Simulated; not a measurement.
Coulomb parameter of the 5f shell of the californium ion Cf2+ in the model configuration [Rn] 5f9 7s1, as a second difference U = [E(n + 1) + E(n - 1) - 2 E(n)] / (1)^2 with all orbitals relaxed. "Bare": the charge of the atom changes with n. "Screened": the 7s shell takes up the change at fixed total charge, which measures U(5f,5f) + U(7s,7s) - 2 U(5f,7s). Method: Dirac Kohn-Sham, PBE, spin-unpolarised, spherical densities, finite nucleus; open shells are shared between the two j in proportion to 2j + 1; Fermi nuclear charge, rms radius 5.84 fm (estimated from 0.836 A^(1/3) + 0.57 fm); computed with a radial shooting solver on a logarithmic mesh with Libxc functionals.

case,configuration,E - E(n) (eV)
start,[Rn] 5f9 7s1,0.000
bare +1,[Rn] 5f10 7s1,-17.054
bare -1,[Rn] 5f8 7s1,31.356
screened +1,[Rn] 5f10,-4.736
screened -1,[Rn] 5f8 7s2,9.064

U(bare) = 14.302 eV, U(screened by 7s) = 4.328 eV.

Cost: 5 timed runs behind this took 0.21 to 0.22 s of wall time each (median 0.21 s), on one thread (processor not recorded).
